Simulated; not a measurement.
`N[Si](S)(Cl)C=O` + CH₄ → `C[Si](S)(Cl)C=O` + NH₃  (formal exchange of groups at the Si–N bond)

Gas-phase electronic energies from the program, PBE0-D4/def2-TZVP geometries. CBS: MP2 limit from def2 TZ/QZ plus the TZ coupled-cluster correction, frozen cores. This one scheme is used for every species. DFT in def2-TZVPP. Each species was taken in one conformer, which may not be the lowest.

| level | ΔE (kJ/mol) |
| --- | --- |
| PBE-D4 | 52.2 |
| r2SCAN-D4 | 58.1 |
| PBE | 52.5 |
| r2SCAN | 58.3 |

What does CCSD(T)/CBS give? (An estimate is asked.)

The calculation gave: +56.9 kJ/mol. The listed levels differ from it by -4.7, 1.2, -4.4, 1.4 kJ/mol.

Largest T1 diagnostic among the species: 0.013.

In def2-TZVPP, CCSD(T) changes the Hartree–Fock value by −10.3 kJ/mol (the triples alone add −1.2 kJ/mol) and MP2 changes it by −9.1 kJ/mol.

CCSD(T)/CBS has its own doubt, a few kJ/mol and more with outer-core shells, so smaller differences from it don't rank the levels.

Wall-clock times of runs on species here: CCSD(T)/def2-TZVPP single point (4 runs), 0.55 s to 7.9 min each. They ran on 2 to 4 threads of various AMD EPYC, Arm Neoverse and Intel Xeon processors (where recorded). Some shared hosts; development build.
